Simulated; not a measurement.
Input (RPA@PBE/def2-TZVPP):

Input:
```yaml
crystal:
  periodic: [false, false, false]
  atoms:
    - {symbol: Ag, position_ang: [-0.00000000, -0.00000000, -0.34334467]}
    - {symbol: F, position_ang: [0.00000000, 0.00000000, 1.79302218]}
basis:
  gaussian:
    orbitals: def2-TZVPP
hamiltonian:
  xc: pbe
total_charge: -1
magnetization: {spin_polarized: true, initial_magnetization: 1}
correlation: {method: rpa, electrons: outside_noble_gas}
```

End of the output:

```
WARN dft: RAYON_NUM_THREADS=1 ignored (pool sized by the plan → 1); use --threads N
Functional definition: PBE
integrals: 0.04 GiB planned
604 factors; integrals over basis functions are off by at most 1.6e-3 eV
mean field: 0.21 GiB planned
mean field evaluation 1: about -6709.6589 eV, gradient 4.6e1 eV
mean field evaluation 2: about -6709.6422 eV, gradient 4.6e1 eV
mean field evaluation 4: about -6716.0148 eV, gradient 1.5e1 eV
mean field evaluation 8: about -6716.7489 eV, gradient 2.2e-1 eV
mean field evaluation 16: about -6716.7492 eV, gradient 1.2e-4 eV
mean field -6716.74924111 eV, -246.8359818346 hartree, gradient 9.8e-6 eV, S^2 0.752168; 1 other end points of the search recorded, 0 dependent functions left out
5 core orbitals not correlated
reference -6682.31188196 eV, -245.5704322282 hartree; 10, 9 occupied and 72, 73 virtual orbitals, 604 factors
Total energy: -6707.29143727 eV, -246.4884139542 hartree
```
